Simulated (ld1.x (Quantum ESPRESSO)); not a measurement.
**PBE ultrasoft dataset for Cu, scalar-relativistic all-electron reference.**

| Item | Value |
| --- | --- |
| Element | copper |
| Generator | ld1.x (Quantum ESPRESSO) 7.5 |
| Type | ultrasoft |
| Functional | PBE |
| Relativity | scalar-relativistic |
| Frozen core | [Ne] |
| Valence charge | 19 |
| Reference configuration | 3s2 3p6 3d10 4s0 4p0 (charge +1) |
| Partial waves | 3s (bound): rcut 1.10, rcutus 1.30 bohr; 4s (bound, empty): rcut 1.10, rcutus 1.30 bohr; 3p (bound): rcut 1.35, rcutus 1.55 bohr; 4p (bound, empty): rcut 1.35, rcutus 1.55 bohr; 3d (bound): rcut 1.30, rcutus 2.38 bohr; 3d channel at -0.55 Ry: rcut 1.30, rcutus 2.38 bohr |
| Local potential | all-electron potential smoothed inside 1.40 bohr (lloc = -1) |
| Core correction | Bessel-smoothed model core inside 0.70 bohr |
| Augmentation charge | PSQ, inside the norm-conserving radii |

(1) Estimate the cutoffs (Ry, on a coarse ladder) from which the occupation-weighted sum of valence levels, in a spherical-Bessel basis at the reference potential, stays within 10 and 1 mRy of its value at 400 Ry.

(2) Does the potential have ghost states?

(3) Is the overlap operator S = 1 + Σ q|β⟩⟨β| positive definite (Bessel basis up to 400 Ry)?

Results:

(1) 35 Ry and 70 Ry. The cutoffs count occupied waves only; the empty 4s level needs 50 Ry at the loose tolerance.

(2) No extra level below or beside the all-electron valence levels (s, p, d, f tested).

(3) Yes: its lowest eigenvalue is 0.10 (p channel).

Test run stopped at test 1 of 7 (negative rho).

Run time: the calculation behind this needed 0.79 s on one thread (processor not recorded).
